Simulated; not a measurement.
Results of a calculation; reference values are marked as such.
Minus the highest occupied eigenvalue as an estimate of the ionisation energy, Br to Br19+. The LB94 potential has the -1/r tail that LDA and GGA lack but no energy functional. Code: a radial shooting solver on a logarithmic mesh with Libxc functionals. Model: Dirac Kohn-Sham, LB94 model potential, spin-unpolarised, spherical densities, finite nucleus; open shells fill j = l - 1/2 first; Fermi nuclear charge, rms radius 4.1629 fm.

species      configuration   HOMO  -e(HOMO) (eV)  <r> (bohr)  IE, NIST (eV)       kind
Br       [Ar] 3d10 4s2 4p5  4p3/2         12.464        2.09         11.814       exp.
Br+      [Ar] 3d10 4s2 4p4  4p3/2         22.692        1.95         21.591       exp.
Br2+     [Ar] 3d10 4s2 4p3  4p3/2         34.070        1.84          34.87       exp.
Br3+     [Ar] 3d10 4s2 4p2  4p1/2         47.264        1.72          47.78       exp.
Br4+     [Ar] 3d10 4s2 4p1  4p1/2         60.758        1.64          59.60       exp.
Br5+         [Ar] 3d10 4s2  4s1/2         90.720        1.44          87.39       exp.
Br6+         [Ar] 3d10 4s1  4s1/2         107.22        1.39          103.0  semi-emp.
Br7+             [Ar] 3d10  3d5/2         190.77       0.577          192.6       exp.
Br8+              [Ar] 3d9  3d5/2         225.83       0.558            224     theory
Br9+              [Ar] 3d8  3d5/2         262.78       0.541            261     theory
Br10+             [Ar] 3d7  3d5/2         301.56       0.526            301     theory
Br11+             [Ar] 3d6  3d5/2         342.11       0.511            338     theory
Br12+             [Ar] 3d5  3d5/2         384.41       0.498            393     theory
Br13+             [Ar] 3d4  3d3/2         430.00       0.483            436     theory
Br14+             [Ar] 3d3  3d3/2         475.83       0.471            481     theory
Br15+             [Ar] 3d2  3d3/2         523.30       0.460            530     theory
Br16+             [Ar] 3d1  3d3/2         572.39       0.450            577     theory
Br17+                 [Ar]  3p3/2         712.91       0.487            716  semi-emp.
Br18+         [Ne] 3s2 3p5  3p3/2         760.08       0.481            761  semi-emp.
Br19+         [Ne] 3s2 3p4  3p3/2         808.15       0.474            810  semi-emp.

Reference values: NIST Atomic Spectra Database (exp. = measured, semi-emp. = semi-empirical, theory = theoretical value adopted there). Spin polarisation and multiplet splitting are left out.

Beside tabulated values, note that spin-unpolarised runs miss the spin-polarisation part of the exchange energy of open shells.

Time and hardware: 20 timed runs behind this needed 0.04 to 2.5 s of wall time each (median 0.06 s), on one thread (processor not recorded).
